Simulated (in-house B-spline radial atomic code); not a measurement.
## Binding energies in Po6+

NIST's tabulated ground configuration is [Xe] 4f14 5d10; each binding energy is the energy of the ion with one electron taken from that subshell, relaxed, less that of the parent. Computed with an all-electron radial atomic-structure program (B-spline basis): Dirac-Hartree-Fock, average of configuration, Fermi nucleus of rms radius 5.5628 fm. Energies include first-order Breit, QED and recoil terms.

| subshell | X-ray name | binding energy (eV) | -ε (eV) | relaxation (eV) |
| --- | --- | --- | --- | --- |
| 1s | K | 93176.7 | 93807.7 | 94.5 |
| 2s | L1 | 17015.4 | 17141.8 | 55.8 |
| 2p1/2 | L2 | 16319.4 | 16450.1 | 60.9 |
| 2p3/2 | L3 | 13891.2 | 13990.1 | 56.4 |
| 3s | M1 | 4242.2 | 4287.2 | 30.3 |
| 3p1/2 | M2 | 3930.6 | 3976.0 | 31.6 |
| 3d3/2 | M4 | 2876.3 | 2914.1 | 32.4 |
| 3d5/2 | M5 | 2761.8 | 2797.0 | 31.6 |
| 4s | N1 | 1075.6 | 1091.0 | 12.0 |
| 4p1/2 | N2 | 939.2 | 954.2 | 12.0 |
| 4p3/2 | N3 | 801.5 | 813.6 | 10.6 |
| 4d3/2 | N4 | 580 | 591.4 | 10.6 |
| 4d5/2 | N5 | 554.3 | 564.8 | 10.2 |
| 4f5/2 | N6 | 263.8 | 274.0 | 10.4 |
| 5s | O1 | 262.4 | 265.7 | 2.6 |
| 4f7/2 | N7 | 258 | 267.8 | 10.2 |
| 5p1/2 | O2 | 212.7 | 215.6 | 2.3 |
| 5p3/2 | O3 | 185.5 | 187.5 | 1.9 |
| 5d3/2 | O4 | 111.4 | 112.8 | 1.3 |
| 5d5/2 | O5 | 107.8 | 109.0 | 1.2 |

Relaxation = -ε minus the binding energy without Breit, QED and recoil terms.

Emission lines follow as differences of binding energies, with λ = 12398.42 eV·Å / E:

```tsv
line	holes	energy (eV)	wavelength (Å)
K-L3	1s → 2p3/2	79285.5	0.15638
K-L2	1s → 2p1/2	76857.3	0.16132
L3-M5	2p3/2 → 3d5/2	11129.4	1.114
L2-M4	2p1/2 → 3d3/2	13443.1	0.92229
L3-M1	2p3/2 → 3s	9649.0	1.2849
L2-N4	2p1/2 → 4d3/2	15739.4	0.78773
M5-N7	3d5/2 → 4f7/2	2503.8	4.9518
M4-N6	3d3/2 → 4f5/2	2612.5	4.7458
```

(1) What screening constant σ does Moseley's law, E = (3/4)·13.6057 eV·(Z - σ)², need for K-L3?

Moseley's non-relativistic formula needs a falling, then negative, screening constant for heavy elements, because relativity binds the 1s electron more strongly than the formula allows.

(2) What does it cost to remove both a 2p3/2 and a 4f7/2 electron?

(3) What does it cost to remove both a 3d3/2 and a 5p3/2 electron?

(4) What does it cost to remove both a 2s and a 5d3/2 electron?

Results:

(1) σ = -4.15.

(2) 14190 eV, which is 40.79 eV more than the two single binding energies together.

(3) 3087.1 eV, which is 25.34 eV more than the two single binding energies together.

(4) 17150 eV, which is 23.07 eV more than the two single binding energies together.

Run times: 35 timed runs behind this needed 1.3 to 1.8 s of wall time each (median 1.4 s), on one thread (processor not recorded).
